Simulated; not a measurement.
# Redistribution: C3H7Br + C4H10S → C3H8S + C4H9Br

Species: C3H7Br (2-bromopropane) `CC(C)Br`, singlet; C4H10S (2-methyl-2-propanethiol) `CC(C)(C)S`, singlet; C3H8S `CC(C)S`, singlet; C4H9Br (2-bromo-2-methylpropane) `CC(C)(C)Br`, singlet. The partners trade Br for SH; both sit on C, so the bond types are kept.

Shapes, held fixed at every level: PBE0-D4/def2-TZVP. Flexible molecules stand in one conformer, not always the lowest. Programs: an electronic-structure code. The zero-point and thermal change to 298 K, harmonic and unscaled (PBE0-D4/def2-TZVP), is -0.1 kJ/mol.

Q: Estimate the reaction enthalpy at 298 K.

A: From tabulated heats of formation (CRC Handbook of Chemistry and Physics), ΔH(298 K) = +0.4 kJ/mol. All levels lie within 4 kJ/mol, near the uncertainty of the heats themselves, so they can't be ranked here. The heats of C3H7Br, C4H9Br come from older tables and can be uncertain by 10 kJ/mol or more. Relativity is left out for Br unless named. Correlated rows may include outer-core shells of Br, which these sets cover unevenly.

```json
{"level": "HF/def2-TZVPP", "kind": "Hartree–Fock", "ΔH (kJ/mol)": "-3.1", "computed − measured": "-3.5"}
{"level": "PBE0-D4/def2-TZVPP", "kind": "global hybrid", "ΔH (kJ/mol)": "-2.6", "computed − measured": "-3.0"}
{"level": "wB97M-V/def2-TZVPP", "kind": "range-separated hybrid", "ΔH (kJ/mol)": "-2.7", "computed − measured": "-3.1"}
{"level": "MP2/def2-SVP", "kind": "perturbation theory", "ΔH (kJ/mol)": "-3.1", "computed − measured": "-3.5"}
{"level": "CCSD(T)/def2-SVP", "kind": "coupled cluster or CI", "ΔH (kJ/mol)": "-3.1", "computed − measured": "-3.5"}
{"level": "CCSD/def2-SVP", "kind": "coupled cluster or CI", "ΔH (kJ/mol)": "-3.0", "computed − measured": "-3.4"}
{"level": "CCSD/def2-TZVPP", "kind": "coupled cluster or CI", "ΔH (kJ/mol)": "-2.6", "computed − measured": "-3.0"}
{"level": "CCSD(T)/def2-TZVPP", "kind": "coupled cluster or CI", "ΔH (kJ/mol)": "-2.6", "computed − measured": "-3.0"}
```

Timing: 20 timed runs behind this (inputs of 11 to 15 atoms) took 1.8 s to 5.2 min of wall time each (median 10 s), on 2 to 4 threads of various AMD EPYC, Arm Neoverse and Intel Xeon processors (where recorded), plus one NVIDIA H100 GPU for 5 of the runs. Among them: PBE0-D4/def2-TZVPP single point (4 runs), 1.8 to 4.6 s each on 2 to 4 threads, plus one NVIDIA H100 GPU for one of the runs; PBE0-D4/def2-TZVP vibrational analysis (4 runs), 93 s to 5.1 min each on 2 to 4 threads, plus one NVIDIA H100 GPU for one of the runs. This isn't a like-for-like benchmark. Some hosts and some GPUs were shared with other jobs. The program was a development build.
